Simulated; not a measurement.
The program was given this input:
Input:
```yaml
crystal:
  periodic: [false, false, false]
  atoms:
    - {symbol: P, position_ang: [-0.00000000, -0.00000000, -0.99122351]}
    - {symbol: P, position_ang: [0.00000000, 0.00000000, 0.99122351]}
basis:
  gaussian:
    orbitals: cc-pVDZ
hamiltonian:
  xc: {name: SVWN5}
total_charge: -1
magnetization: {spin_polarized: true, initial_magnetization: 1}
```

### Question
What does this run give for the number of basis functions, total energy, <S^2>?

### Answer

- number of basis functions = 36
- total energy = -18508.8826 eV
- <S^2> = 0.751

A gas-phase anion may not be bound at this level; its values then depend on the basis.
